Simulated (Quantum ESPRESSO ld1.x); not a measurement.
Input (ld1.x (Quantum ESPRESSO 7.5)):

```
 &input
    atom='Th',
    iswitch=1,
    rel=2,
    dft='SLA-NOC-PBX-NOGC',
    config='[Kr] 4d2 5p2',
    rel_dist='energy',
    verbosity='high',
    lsmall=.true.,
    prefix='ld1',
    max_out_wfc=37,
    file_charge='ld1.rho',
 /
```

It prints (banner and zero overlaps left out):

```
     Program LD1 v.7.5 starts

     --------------------------- All-electron run ----------------------------

     dirac relativistic calculation

     atomic number is 90.00
     dft =SLA-NOC-PBX-NOGC   lsd =0 sic =0 latt =0  beta=0.20 tr2=1.0E-14
     Exchange-correlation= SLA-NOC-PBX-NOGC
                           (   1   0   3   0   0   0   0)
     mesh =2139 r(mesh) =  99.90206 a.u. xmin = -8.00 dx = 0.00800
     1 Ry =  13.60569312 eV, c = 137.03599908

     n l j   nl                  e(Ry)          e(Ha)          e(eV)
     Spin orbit split results
     1 0 0.5 1S 1( 2.00)   -8262.960968316   -4131.480484158-112423.3112222
     2 0 0.5 2S 1( 2.00)   -1686.848864489    -843.424432244 -22950.7479951
     2 1 0.5 2P 1( 2.00)   -1632.230124684    -816.115062342 -22207.6221826
     2 1 1.5 2P 1( 4.00)   -1379.601978134    -689.800989067 -18770.4411464
     3 0 0.5 3S 1( 2.00)    -559.943104633    -279.971552316  -7618.4140480
     3 1 0.5 3P 1( 2.00)    -535.881680559    -267.940840280  -7291.0416959
     3 1 1.5 3P 1( 4.00)    -476.355709037    -238.177854518  -6481.1495945
     4 0 0.5 4S 1( 2.00)    -257.256147977    -128.628073988  -3500.1482034
     4 1 0.5 4P 1( 2.00)    -246.595551240    -123.297775620  -3355.1033957
     4 1 1.5 4P 1( 4.00)    -227.130439328    -113.565219664  -3090.2670564
     3 2 1.5 3D 1( 4.00)    -439.128465316    -219.564232658  -5974.6471407
     3 2 2.5 3D 1( 6.00)    -426.809971864    -213.404985932  -5807.0454990
     4 2 1.5 4D 1( 2.00)    -210.879883040    -105.439941520  -2869.1669744
     4 2 2.5 4D 1( 0.00)    -206.856901772    -103.428450886  -2814.4315259
     5 1 0.5 5P 1( 2.00)    -141.139747430     -70.569873715  -1920.3040910
     5 1 1.5 5P 1( 0.00)    -132.747596560     -66.373798280  -1806.1230616
     Averaged results
     1 0     1S 1( 2.00)   -8262.960968316   -4131.480484158-112423.3112222
     2 0     2S 1( 2.00)   -1686.848864489    -843.424432244 -22950.7479951
     2 1     2P 1( 6.00)   -1463.811360318    -731.905680159 -19916.1681584
     3 0     3S 1( 2.00)    -559.943104633    -279.971552316  -7618.4140480
     3 1     3P 1( 6.00)    -496.197699544    -248.098849772  -6751.1136283
     4 0     4S 1( 2.00)    -257.256147977    -128.628073988  -3500.1482034
     4 1     4P 1( 6.00)    -233.618809966    -116.809404983  -3178.5458362
     3 2     3D 1(10.00)    -431.737369245    -215.868684622  -5874.0861557
     4 2     4D 1( 2.00)    -208.466094279    -104.233047139  -2836.3257053
     5 1     5P 1( 2.00)    -135.544980183     -67.772490092  -1844.1834047

     final scf error:  1.4E-15 reached in  19 iterations

     Etot =  -49353.352227 Ry,  -24676.676114 Ha, -671486.564997 eV

     Ekin =   60700.556795 Ry,   30350.278398 Ha,  825873.148154 eV
     Encl = -119203.300905 Ry,  -59601.650452 Ha,-1621843.531359 eV
     Eh   =    9848.975431 Ry,    4924.487715 Ha,  134002.137285 eV
     Exc  =    -699.583549 Ry,    -349.791774 Ha,   -9518.319078 eV

     normalization and overlap integrals

     s(1S/1S) =  1.000000  <r> =   0.0141  <r2> =    0.0003  r(max) =   0.0085
     LC norm =  0.87873494 + SC norm =  0.12126506 =  1.00000000
     s(2S/2S) =  1.000000  <r> =   0.0584  <r2> =    0.0041  r(max) =   0.0500
     LC norm =  0.97152643 + SC norm =  0.02847357 =  1.00000000
     s(2P/2P) =  1.000000  <r> =   0.0474  <r2> =    0.0028  r(max) =   0.0366
     LC norm =  0.97144059 + SC norm =  0.02855941 =  1.00000000
     s(2P/2P) =  1.000000  <r> =   0.0574  <r2> =    0.0040  r(max) =   0.0447
     LC norm =  0.97563769 + SC norm =  0.02436231 =  1.00000000
     s(3S/3S) =  1.000000  <r> =   0.1503  <r2> =    0.0260  r(max) =   0.1403
     LC norm =  0.99003471 + SC norm =  0.00996529 =  1.00000000
     s(3P/3P) =  1.000000  <r> =   0.1413  <r2> =    0.0234  r(max) =   0.1306
     LC norm =  0.99010430 + SC norm =  0.00989570 =  1.00000000
     s(3P/3P) =  1.000000  <r> =   0.1583  <r2> =    0.0291  r(max) =   0.1472
     LC norm =  0.99128444 + SC norm =  0.00871556 =  1.00000000
     s(4S/4S) =  1.000000  <r> =   0.3038  <r2> =    0.1041  r(max) =   0.3000
     LC norm =  0.99566116 + SC norm =  0.00433884 =  1.00000000
     s(4P/4P) =  1.000000  <r> =   0.2991  <r2> =    0.1017  r(max) =   0.2953
     LC norm =  0.99574077 + SC norm =  0.00425923 =  1.00000000
     s(4P/4P) =  1.000000  <r> =   0.3245  <r2> =    0.1194  r(max) =   0.3199
     LC norm =  0.99612664 + SC norm =  0.00387336 =  1.00000000
     s(3D/3D) =  1.000000  <r> =   0.1365  <r2> =    0.0218  r(max) =   0.1140
     LC norm =  0.99144519 + SC norm =  0.00855481 =  1.00000000
     s(3D/3D) =  1.000000  <r> =   0.1415  <r2> =    0.0233  r(max) =   0.1177
     LC norm =  0.99174383 + SC norm =  0.00825617 =  1.00000000
     s(4D/4D) =  1.000000  <r> =   0.3113  <r2> =    0.1111  r(max) =   0.3025
     LC norm =  0.99628957 + SC norm =  0.00371043 =  1.00000000
     s(4D/4D) =  1.000000  <r> =   0.3182  <r2> =    0.1159  r(max) =   0.3098
     LC norm =  0.99638371 + SC norm =  0.00361629 =  1.00000000
     s(5P/5P) =  1.000000  <r> =   0.5229  <r2> =    0.3073  r(max) =   0.5380
     LC norm =  0.99773158 + SC norm =  0.00226842 =  1.00000000
     s(5P/5P) =  1.000000  <r> =   0.5565  <r2> =    0.3477  r(max) =   0.5782
     LC norm =  0.99788915 + SC norm =  0.00211085 =  1.00000000

     LC charge = 39.34296692 + SC charge =  0.65703308 = 40.00000000

     ------------------------ End of All-electron run ------------------------
```

Run on one thread of a shared host, so times are rough (Intel(R) Xeon(R) Processor @ 2.60GHz): 0.69 s of CPU time, 0.73 s wall, 19 iterations on 2139 mesh points.
